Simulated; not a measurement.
Values are calculated unless marked as measured or tabulated.
Sg III, 104 electrons, occupied as [Rn] 5f14 6d2.5 7s1.5 (fractional occupations, a model configuration).

Code: a radial shooting solver on a logarithmic mesh with Libxc functionals. Model: scalar-relativistic Kohn-Sham, LDA (Slater exchange, Perdew-Wang correlation), spin-polarised, spherical densities, finite nucleus; open shells are filled with parallel spins first (spin-orbit coupling, left out, can overturn this in heavy ions); Fermi nuclear charge, rms radius 5.97 fm (estimated from 0.836 A^(1/3) + 0.57 fm).

Energy parts (hartree):
total: -40434.4067
kinetic: 51202.5509
electron-nucleus: -105642.0750
Hartree: 14599.8654
exchange-correlation: -594.7479

Orbitals (lengths in bohr, moments of r in powers of bohr; r(90%) holds 90 % of the orbital's charge):
| orbital | occ. | eigenvalue (hartree) | <r> | r(90%) |
|---|---|---|---|---|
| 1s up | 1 | -6085.737 | 0.01088 | 0.0205 |
| 1s down | 1 | -6085.736 | 0.01088 | 0.0205 |
| 2s up | 1 | -1206.893 | 0.04561 | 0.0719 |
| 2s down | 1 | -1206.890 | 0.04561 | 0.0719 |
| 2p up | 3 | -941.3947 | 0.04466 | 0.0734 |
| 2p down | 3 | -941.3926 | 0.04466 | 0.0734 |
| 3s up | 1 | -318.6596 | 0.1184 | 0.175 |
| 3s down | 1 | -318.6586 | 0.1184 | 0.175 |
| 3p up | 3 | -247.1719 | 0.1263 | 0.189 |
| 3p down | 3 | -247.1708 | 0.1263 | 0.189 |
| 3d up | 5 | -198.4173 | 0.1160 | 0.179 |
| 3d down | 5 | -198.4157 | 0.1160 | 0.179 |
| 4s up | 1 | -88.37934 | 0.2532 | 0.362 |
| 4s down | 1 | -88.37737 | 0.2532 | 0.362 |
| 4p up | 3 | -65.17960 | 0.2798 | 0.403 |
| 4p down | 3 | -65.17764 | 0.2798 | 0.403 |
| 4d up | 5 | -46.61359 | 0.2888 | 0.425 |
| 4d down | 5 | -46.61135 | 0.2888 | 0.425 |
| 4f up | 7 | -28.57172 | 0.2763 | 0.422 |
| 4f down | 7 | -28.56964 | 0.2763 | 0.422 |
| 5s up | 1 | -21.98384 | 0.5056 | 0.711 |
| 5s down | 1 | -21.97966 | 0.5056 | 0.711 |
| 5p up | 3 | -14.37230 | 0.5792 | 0.821 |
| 5p down | 3 | -14.36830 | 0.5792 | 0.821 |
| 5d up | 5 | -7.80594 | 0.6617 | 0.957 |
| 5d down | 5 | -7.80125 | 0.6615 | 0.957 |
| 6s up | 1 | -4.05432 | 1.080 | 1.53 |
| 6s down | 1 | -4.03137 | 1.077 | 1.52 |
| 6p up | 3 | -2.20503 | 1.363 | 1.96 |
| 6p down | 3 | -2.16277 | 1.354 | 1.94 |
| 5f up | 7 | -1.80596 | 0.8629 | 1.34 |
| 5f down | 7 | -1.79349 | 0.8583 | 1.32 |
| 7s up | 1 | -0.85109 | 2.615 | 3.72 |
| 6d up | 2.5 | -0.80067 | 2.031 | 3.04 |
| 7s down | 0.5 | -0.79297 | 2.664 | 3.81 |
| 6d down | 0 | -0.73928 | 2.043 | 3.09 |

The highest occupied level is 7s down at -21.578 eV. Summed over all electrons, <r^2> = 61.69 bohr^2, which gives a Langevin (diamagnetic) susceptibility term of -48.9 x 10^-6 cm^3/mol. The spin density at the nucleus is 466.6 e/bohr^3 (1s 1.1, 2s -2.4, 3s 1.0, 4s 0.9, 5s 0.3, 6s -62.9, 7s 528.7). The density falls to 0.001 e/bohr^3 at r = 4.11 bohr. The electron density at the nucleus is 2.33e+07 e/bohr^3 (large components only).

Timing: the calculation behind this needed 0.47 s of wall time on one thread (processor not recorded).
